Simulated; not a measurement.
## One arrangement of a pair

The pair of C₂H₃N (SMILES CC#N, atoms 1–6) and SiH₄ (SMILES [SiH4], atoms 7–11), both closed shells, in one local arrangement (a lower one may exist), relaxed at PBE0-D4/def2-TZVP:

```
11
angstrom
C -0.0100 0.0946 -1.4856
C -0.0181 0.2451 -2.9268
N -0.0244 0.3645 -4.0695
H 0.8157 0.6624 -1.0538
H -0.9476 0.4615 -1.0648
H 0.1081 -0.9567 -1.2186
Si 0.0152 -0.1747 2.3694
H 0.1914 -1.5107 1.7444
H 1.1186 0.7173 1.9294
H 0.0322 -0.3046 3.8465
H -1.2813 0.4012 1.9292
```

Basis: def2-TZVPPD, with def2-QZVPPD for the basis limit; cores frozen in the correlated methods. B3LYP uses VWN-RPA correlation. Extrapolation: Hartree–Fock as exp(−7.88 √X), correlation as X^−2.97. Interaction energies count from these two fragments, frozen as in the pair, with the counterpoise correction; negative means bound.

Task: What is the interaction energy by CCSD(T) at an estimated basis limit (MP2 extrapolated from triple and quadruple zeta, plus CCSD(T) − MP2 in triple zeta)? (Judge from chemistry; the value comes from the calculation.)

Result: Computed: -3.0 kJ/mol. Hartree–Fock alone gives 2.4 kJ/mol at the basis limit, so without correlation the pair would not bind at this distance. It counts from the two fragments frozen as in the pair.

The same quantity by other methods in triple zeta, and each one's difference from that estimate:
```csv
method,E_int (kJ/mol),difference
PBE-D4,-3.9,-0.8
revPBE-D4,-3.2,-0.2
BLYP-D4,-2.3,0.8
r2SCAN-D4,-2.4,0.6
B97M-V,-2.4,0.6
PBE0-D4,-3.4,-0.4
B3LYP-D4,-2.7,0.3
HSE06-D4,-3.4,-0.4
wB97X-V,-2.9,0.1
wB97M-V,-2.6,0.5
B2PLYP,0.2,3.2
HF,2.4,5.4
MP2,-2.4,0.7
CCSD,-1.8,1.2
CCSD(T),-2.6,0.5
```
Differences are method less estimate.

Basis-set superposition shift (counterpoise-corrected less uncorrected): CCSD(T) 1.0; MP2 1.0; HF 0.1; PBE0-D4 0.2; wB97M-V 0.2 kJ/mol.

The T1 diagnostic stays at or below 0.013.

For scale, one of the runs: CCSD(T)/def2-TZVPPD, 278 basis functions, launched by `dft run in.yaml --threads 4 --pin off --events-out ev --progress --plain --max-ram 9574MiB`. Hardware: 4 CPU threads of an AMD EPYC 9R45, shared host. Wall time 38 s; peak host memory 7.6 GiB.
